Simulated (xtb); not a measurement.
xtb input (GFN1-xTB):

```bash
xtb mol.xyz --gfn 1 --sp --chrg 0 --uhf 1
```
mol.xyz:
```
20

C     -1.22816544    -0.29876083     1.31132917
C     -0.70120989    -0.33617771    -0.12678135
C     -1.04199170     0.97527270    -0.84060954
C     -1.33833065    -1.51023594    -0.87726181
C      0.83448421    -0.54844468    -0.11734888
C      1.60370103     0.48894394     0.57460521
C      2.52145517     1.38723757     0.34344096
H     -0.99297937    -1.22556584     1.83985950
H     -0.78453994     0.52740546     1.86924280
H     -2.31288118    -0.17260610     1.31972479
H     -2.12326194     1.12410182    -0.87259641
H     -0.59577313     1.82948164    -0.33004483
H     -0.67323926     0.96858380    -1.86922338
H     -2.42456597    -1.40388079    -0.90836914
H     -1.10828119    -2.46058297    -0.38993316
H     -0.97741711    -1.56306067    -1.90703791
H      1.04689746    -1.52074126     0.34020614
H      1.18952846    -0.61213967    -1.15900952
H      2.90870032     2.04179652     1.11768995
H      2.94815669     1.52019792    -0.65475142
```

Output:

```
           -------------------------------------------------
          |                Calculation Setup                |
           -------------------------------------------------

           -------------------------------------------------
          |                 G F N 1 - x T B                 |
           -------------------------------------------------

        Reference                      10.1021/acs.jctc.7b00118
      * Hamiltonian:
        H0-scaling (s, p, d)           1.850000    2.250000    2.000000
        zeta-weighting                 0.000000
      * Dispersion:
        s8                             2.400000
        a1                             0.630000
        a2                             5.000000
        s9                             0.000000
      * Repulsion:
        kExp                           1.500000
        rExp                           1.000000
      * Coulomb:
        alpha                          2.000000
        third order                    atomic
        anisotropic                    false
      * Halogen bond correction:
        rad-scale                      1.300000
        damping                        0.440000

          ...................................................
          :                      SETUP                      :
          :.................................................:
          :  # basis functions                  54          :
          :  # atomic orbitals                  54          :
          :  # shells                           40          :
          :  # electrons                        41          :
          :  # halogen bonds                     0          :
          :  max. iterations                   250          :
          :  Hamiltonian                  GFN1-xTB          :
          :  restarted?                      false          :
          :  GBSA solvation                  false          :
          :  PC potential                    false          :
          :  electronic temp.          300.0000000     K    :
          :  accuracy                    1.0000000          :
          :  -> integral cutoff          0.2500000E+02      :
          :  -> integral neglect         0.1000000E-07      :
          :  -> SCF convergence          0.1000000E-05 Eh   :
          :  -> wf. convergence          0.2000000E-04 e    :
          :  Broyden damping             0.4000000          :
          :  net charge                          0          :
          :  unpaired electrons                  1          :
          ...................................................

 iter      E             dE          RMSdq      gap      omega  full diag
   1    -21.9991409 -0.219991E+02  0.815E+00    3.12       0.0  T
   2    -22.0339151 -0.347742E-01  0.495E+00    3.27       1.0  T
   3    -22.0324520  0.146315E-02  0.766E-01    2.98       1.0  T
   4    -22.0364006 -0.394861E-02  0.182E-01    3.14       1.0  T
   5    -22.0365849 -0.184353E-03  0.246E-02    3.14       1.0  T
   6    -22.0365900 -0.504683E-05  0.264E-03    3.15       8.5  T
   7    -22.0365900 -0.434634E-07  0.745E-04    3.15      30.0  T
   8    -22.0365900 -0.300372E-08  0.117E-04    3.15     190.8  T
   9    -22.0365900 -0.931344E-10  0.239E-05    3.15     934.2  T

   *** convergence criteria satisfied after 9 iterations ***

         #    Occupation            Energy/Eh            Energy/eV
      -------------------------------------------------------------
         1        2.0000           -0.6653560             -18.1053
       ...           ...                  ...                  ...
        15        2.0000           -0.4978004             -13.5458
        16        2.0000           -0.4965490             -13.5118
        17        2.0000           -0.4757158             -12.9449
        18        2.0000           -0.4714682             -12.8293
        19        2.0000           -0.4681950             -12.7402
        20        2.0000           -0.4280441             -11.6477
        21        1.0000           -0.3393119              -9.2331 (HOMO)
        22                         -0.2235689              -6.0836 (LUMO)
        23                         -0.1265029              -3.4423
        24                         -0.1238626              -3.3705
        25                         -0.1220537              -3.3212
        26                         -0.1082305              -2.9451
       ...                                ...                  ...
        54                          0.6957650              18.9327
      -------------------------------------------------------------
                  HL-Gap            0.1157430 Eh            3.1495 eV
             Fermi-level           -0.3325592 Eh           -9.0494 eV

 SCC (total)                   0 d,  0 h,  0 min,  0.018 sec
 SCC setup                      ...        0 min,  0.000 sec (  0.714%)
 Dispersion                     ...        0 min,  0.000 sec (  0.416%)
 classical contributions        ...        0 min,  0.000 sec (  0.181%)
 integral evaluation            ...        0 min,  0.004 sec ( 24.919%)
 iterations                     ...        0 min,  0.004 sec ( 20.691%)
 molecular gradient             ...        0 min,  0.009 sec ( 52.101%)
 printout                       ...        0 min,  0.000 sec (  0.901%)

         :::::::::::::::::::::::::::::::::::::::::::::::::::::
         ::                     SUMMARY                     ::
         :::::::::::::::::::::::::::::::::::::::::::::::::::::
         :: total energy             -21.711371193095 Eh    ::
         :: gradient norm              0.017121347527 Eh/a0 ::
         :: HOMO-LUMO gap              3.149527538087 eV    ::
         ::.................................................::
         :: SCC energy               -22.036590017630 Eh    ::
         :: -> electrostatic           0.001157471292 Eh    ::
         :: repulsion energy           0.333647697140 Eh    ::
         :: dispersion energy         -0.008428872605 Eh    ::
         :: halogen bond corr.         0.000000000000 Eh    ::
         :: add. restraining           0.000000000000 Eh    ::
         :: total charge               0.000000000000 e     ::
         :::::::::::::::::::::::::::::::::::::::::::::::::::::

           -------------------------------------------------
          |                Property Printout                |
           -------------------------------------------------

    * Orbital Energies and Occupations

         #    Occupation            Energy/Eh            Energy/eV
      -------------------------------------------------------------
         1        2.0000           -0.6653560             -18.1053
       ...           ...                  ...                  ...
         9        2.0000           -0.5517553             -15.0140
        10        2.0000           -0.5394782             -14.6800
        11        2.0000           -0.5319240             -14.4744
        12        2.0000           -0.5208096             -14.1720
        13        2.0000           -0.5139829             -13.9862
        14        2.0000           -0.5017166             -13.6524
        15        2.0000           -0.4978004             -13.5458
        16        2.0000           -0.4965490             -13.5118
        17        2.0000           -0.4757158             -12.9449
        18        2.0000           -0.4714682             -12.8293
        19        2.0000           -0.4681950             -12.7402
        20        2.0000           -0.4280441             -11.6477
        21        1.0000           -0.3393119              -9.2331 (HOMO)
        22                         -0.2235689              -6.0836 (LUMO)
        23                         -0.1265029              -3.4423
        24                         -0.1238626              -3.3705
        25                         -0.1220537              -3.3212
        26                         -0.1082305              -2.9451
        27                         -0.1048579              -2.8533
        28                         -0.0809815              -2.2036
        29                         -0.0746847              -2.0323
        30                         -0.0610627              -1.6616
        31                         -0.0593930              -1.6162
        32                         -0.0472490              -1.2857
       ...                                ...                  ...
        54                          0.6957650              18.9327
      -------------------------------------------------------------
                  HL-Gap            0.1157430 Eh            3.1495 eV
             Fermi-level           -0.3325592 Eh           -9.0494 eV

  Mulliken/CM5 charges         n(s)   n(p)   n(d)
     1C    -0.09567 -0.24260   1.014  3.081  0.000
     2C     0.04160  0.00562   1.083  2.876  0.000
     3C    -0.09712 -0.24415   1.014  3.083  0.000
     4C    -0.09875 -0.24652   1.016  3.083  0.000
     5C    -0.03632 -0.13531   1.033  3.004  0.000
     6C    -0.06073 -0.07871   1.184  2.877  0.000
     7C    -0.08748 -0.18440   1.037  3.051  0.000
     8H     0.02977  0.08235   0.970  0.000  0.000
     9H     0.03147  0.08491   0.969  0.000  0.000
    10H     0.02963  0.08217   0.970  0.000  0.000
    11H     0.02984  0.08242   0.970  0.000  0.000
    12H     0.03291  0.08655   0.967  0.000  0.000
    13H     0.02907  0.08166   0.971  0.000  0.000
    14H     0.03202  0.08456   0.968  0.000  0.000
    15H     0.02999  0.08245   0.970  0.000  0.000
    16H     0.02939  0.08184   0.971  0.000  0.000
    17H     0.03507  0.09159   0.965  0.000  0.000
    18H     0.04364  0.09969   0.956  0.000  0.000
    19H     0.03663  0.08903   0.963  0.000  0.000
    20H     0.04503  0.09685   0.955  0.000  0.000

Wiberg/Mayer (AO) data.
largest (>0.10) Wiberg bond orders for each atom

 ---------------------------------------------------------------------------
     #   Z sym  total        # sym  WBO       # sym  WBO       # sym  WBO
 ---------------------------------------------------------------------------
     1   6 C    3.996 --     2 C    1.001    10 H    0.986     8 H    0.985
                             9 H    0.983
     2   6 C    3.988 --     3 C    1.002     1 C    1.001     4 C    1.001
                             5 C    0.963
     3   6 C    3.996 --     2 C    1.002    11 H    0.986    13 H    0.985
                            12 H    0.984
     4   6 C    3.996 --     2 C    1.001    16 H    0.985    15 H    0.985
                            14 H    0.984
     5   6 C    3.996 --     6 C    1.080     2 C    0.963    17 H    0.956
                            18 H    0.933
     6   6 C    3.320 --     7 C    2.044     5 C    1.080
     7   6 C    3.990 --     6 C    2.044    19 H    0.955    20 H    0.920
     8   1 H    1.003 --     1 C    0.985
     9   1 H    1.012 --     1 C    0.983
    10   1 H    1.004 --     1 C    0.986
    11   1 H    1.004 --     3 C    0.986
    12   1 H    1.008 --     3 C    0.984
    13   1 H    1.003 --     3 C    0.985
    14   1 H    1.003 --     4 C    0.984
    15   1 H    1.004 --     4 C    0.985
    16   1 H    1.004 --     4 C    0.985
    17   1 H    1.016 --     5 C    0.956
    18   1 H    1.002 --     5 C    0.933
    19   1 H    1.016 --     7 C    0.955
    20   1 H    0.998 --     7 C    0.920
 ---------------------------------------------------------------------------

Topologies differ in total number of bonds
Writing topology from bond orders to xtbtopo.mol

 dipole moment from electron density (au)
     X       Y       Z
  -0.0662  -0.1675  -0.3511  total (Debye):    1.003

           -------------------------------------------------
          | TOTAL ENERGY              -21.711371193095 Eh   |
          | GRADIENT NORM               0.017121347527 Eh/α |
          | HOMO-LUMO GAP               3.149527538087 eV   |
Note: The following floating-point exceptions are signalling: IEEE_DENORMAL
normal termination of xtb
           -------------------------------------------------

------------------------------------------------------------------------
------------------------------------------------------------------------
 total:
 SCF:
```
